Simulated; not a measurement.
Reactions of C2H6BClSi, SMILES `ClBC1C[SiH2]1`.

Program: an electronic-structure code. Geometries: PBE0-D4/def2-TZVP. ΔE: electronic, gas phase. CCSD(T)/CBS is the MP2 limit (def2-TZVPP, def2-QZVPP) plus CCSD(T) − MP2 in def2-TZVPP, frozen cores. This one scheme is used for every species. DFT in def2-TZVPP. def2 core potentials past Kr. For Se, Te outer-core shells are correlated without core-valence functions, which leaves a few kJ/mol of doubt a bond. Scalar relativity is left out up to krypton. One conformer a species, not always the lowest.

```tsv
reaction	PBE0-D4 (kcal/mol)	r2SCAN-D4 (kcal/mol)	B2PLYP (kcal/mol)	MP2/CBS(def2) (kcal/mol)
`ClBC1C[SiH2]1` + `C=O` → `O=CBCl` + `C1C[SiH2]1`	17.2	16.8	15.5	19.3
`ClBC1C[SiH2]1` + `C[SeH]` → `C[Se]BCl` + `C1C[SiH2]1`	-5.3	-5.6	-6.0	-5.3
`ClBC1C[SiH2]1` + `CF` → `FCBCl` + `C1C[SiH2]1`	14.4	14.2	13.5	17.1
`ClBC1C[SiH2]1` + H₂O → `OC1C[SiH2]1` + `BCl`	39.0	39.0	36.7	43.3
`ClBC1C[SiH2]1` + H₂Te → `ClB[TeH]` + `C1C[SiH2]1`	-0.2	-0.4	-1.0	-0.9
`ClBC1C[SiH2]1` + H₂S → `SC1C[SiH2]1` + `BCl`	27.0	27.6	25.5	26.9
`ClBC1C[SiH2]1` + `OC(F)(F)F` → `FC(F)(F)OBCl` + `C1C[SiH2]1`	-12.1	-13.4	-15.1	-11.4
`ClBC1C[SiH2]1` + HCl → `ClBCl` + `C1C[SiH2]1`	-6.6	-7.3	-8.5	-5.6
```

Give the CCSD(T)/CBS values in the same order. (Estimate.)

The program gave: 17.2, -5.5, 15.1, 39.7, -0.7, 26.2, -13.2, -6.2 kcal/mol.

Largest T1 diagnostic: 0.016, for `O=CBCl`.

Wall-clock times of runs on species here (2 to 11 atoms): PBE0-D4/def2-TZVPP single point (19 runs), 0.2 to 3.9 s each; PBE0-D4/def2-TZVP vibrational analysis (17 runs), 0.8 s to 1.8 min each. They ran on 2 to 4 threads of various AMD EPYC, Arm Neoverse and Intel Xeon processors (where recorded). Some hosts were shared, so the times are rough. The program was a development build.
